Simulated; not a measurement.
`C[SiH](N)Cl` + NH₃ → `C[SiH](N)N` + HCl  (ligand exchange at the Si–Cl bond)

Program: an electronic-structure code. Geometries: PBE0-D4/def2-TZVP. ΔE: electronic, gas phase. CCSD(T)/CBS adds triple-zeta CCSD(T) − MP2 to the extrapolated MP2 energy (def2 sets, frozen cores). This one scheme is used for every species. Functionals use def2-TZVPP. B3LYP here is the variant with VWN-RPA as its local correlation; programs differ in this. Each species was taken in one conformer, which may not be the lowest.

```csv
level,ΔE (kcal/mol)
B3LYP-D4,13.4
MP2/def2-SVP,13.9
```

Question: What does CCSD(T)/CBS give? (Best estimate.)

Answer: The calculation gave: +13.3 kcal/mol. The listed levels differ from it by 0.1, 0.6 kcal/mol.

Largest T1 diagnostic among the species: 0.009.

Leaving LDA and LC-ωPBE aside and taking each functional with its dispersion term where it has one, the values, not all of them listed here, spread over 1.9 kcal/mol, from CAM-B3LYP-D4 to PBE-D4. LDA lies −2.1 kcal/mol from PBE without D4.

CCSD(T)/CBS has its own doubt, a few kJ/mol and more with outer-core shells, so smaller differences from it don't rank the levels.

Wall-clock times of runs on species here: PBE0-D4/def2-TZVP vibrational analysis (4 runs), 1.5 s to 1.8 min each. They ran on 2 to 4 threads of AMD EPYC 7R13 or Arm Neoverse V2 (where recorded), plus one NVIDIA H100 GPU for one of the runs. Some shared hosts and GPUs; development build.
